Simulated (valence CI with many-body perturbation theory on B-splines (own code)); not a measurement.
The numbers below are computed, except where a source is named.
## Bh³⁵⁺: what each term of the Hamiltonian does

Level of theory: relativistic CI+MBPT: four valence electrons over a frozen Dirac-Fock core [Xe] 4f14, a basis of 9 s, 9 p, 10 d, 8 f, 5 g, 3 h, 1 i functions for each j, with the one-electron correlation potential Σ1 (screened to all orders), the two-electron term Σ2, the three-electron term Σ3, Breit, model QED; selected single and double excitations, second order for the rest (own B-spline code, finite nucleus).

The last digits are not significant, and no measured levels were compared; by estimate large intervals hold to a few tenths of a per cent, small ones and those within an open d or f shell to about a per cent. The list stops below the first excitations out of the core. Only levels of the ground parity were solved; by the run's estimate the other parity begins above the list, which can be wrong where configurations are misplaced.

Each rung adds one term. CI alone is the Dirac-Coulomb CI over the frozen core; QED comes last and gives the full result, which names the levels. Energies are above (5d3/2^4) J=0 on the same rung, in cm⁻¹.

Levels are named by their leading jj configuration (3d3/2^4 stands for four electrons in 3d with j = 3/2), which in mixed levels can hold well under half, so a name can repeat and another be missing. Letters in brackets count levels of one name in rising energy.

```tsv
Level	CI alone	+ Σ1	+ Σ2	+ Σ3	+ Breit	Full
(5d3/2^3 5d5/2) J=1	218121	220045	220855	221182	217856	218387
(5d3/2^3 5d5/2) J=4	252464	254421	253100	252989	249258	249791
(5d3/2^3 5d5/2) J=2	257738	259717	259049	258973	255428	255970
(5d3/2^3 5d5/2) J=3	265991	267970	266452	266211	262654	263192
(5d3/2^2 5d5/2^2) J=2 [a]	457991	461816	463116	463358	456756	457809
(5d3/2^2 5d5/2^2) J=0 [a]	457940	461788	464153	464136	457589	458650
(5d3/2^2 5d5/2^2) J=4 [a]	469338	473217	473438	473643	466674	467739
(5d3/2^2 5d5/2^2) J=3 [a]	471874	475751	475944	475921	469100	470164
(5d3/2^2 5d5/2^2) J=5	485125	489011	487718	487646	480480	481541
(5d3/2^2 5d5/2^2) J=6	495603	499507	497290	497310	489869	490931
(5d3/2^2 5d5/2^2) J=1	492799	496691	497244	497032	490306	491373
(5d3/2^2 5d5/2^2) J=3 [b]	501307	505178	504527	504224	497339	498397
(5d3/2^2 5d5/2^2) J=4 [b]	506437	510337	509350	508689	501589	502656
(5d3/2^2 5d5/2^2) J=2 [b]	507362	511253	511067	510693	503812	504877
(5d3/2^2 5d5/2^2) J=2 [c]	535792	539674	540935	540279	533590	534655
(5d3/2^2 5d5/2^2) J=4 [c]	550446	554354	552465	551713	544808	545877
(5d3/2^2 5d5/2^2) J=2 [d]	579745	583683	582607	581310	574580	575656
(5d3/2^2 5d5/2^2) J=0 [b]	618471	622454	622684	621086	614495	615583
(5d3/2 5d5/2^3) J=4 [a]	709147	714924	716968	716863	706720	708311
(5d3/2 5d5/2^3) J=3 [a]	710471	716235	718805	718562	708563	710152
(5d3/2 5d5/2^3) J=1 [a]	721460	727219	730630	730151	720302	721891
(5d3/2 5d5/2^3) J=5	730709	736521	737085	736797	726342	727938
(5d3/2 5d5/2^3) J=6	734514	740335	739985	739828	729180	730774
(5d3/2 5d5/2^3) J=2 [a]	745413	751204	753605	753115	743050	744644
(5d3/2 5d5/2^3) J=3 [b]	752243	758037	759466	758585	748407	750000
(5d3/2 5d5/2^3) J=0	769322	775090	776341	774471	764485	766073
(5d3/2 5d5/2^3) J=1 [b]	783795	789590	791136	789986	780179	781773
(5d3/2 5d5/2^3) J=3 [c]	786429	792244	793219	792070	782001	783598
(5d3/2 5d5/2^3) J=4 [b]	789433	795235	796185	795031	784845	786438
(5d3/2 5d5/2^3) J=2 [b]	795829	801606	802474	800881	790920	792508
```

(1) How does the ionisation energy move along the ladder, and which term matters most?

Results:

(1) CI alone 1195.3, + Σ1 1197.9, + Σ2 1199.8, + Σ3 1199.8, + Breit 1198.8, + QED 1198.9 eV. The largest step is Σ1, 2.6 eV. NIST lists 1197 ± 5 eV (theoretical).

The run behind this took 2 min of wall time on one thread of Arm Neoverse V2. The host was shared with other jobs, which can slow a run.
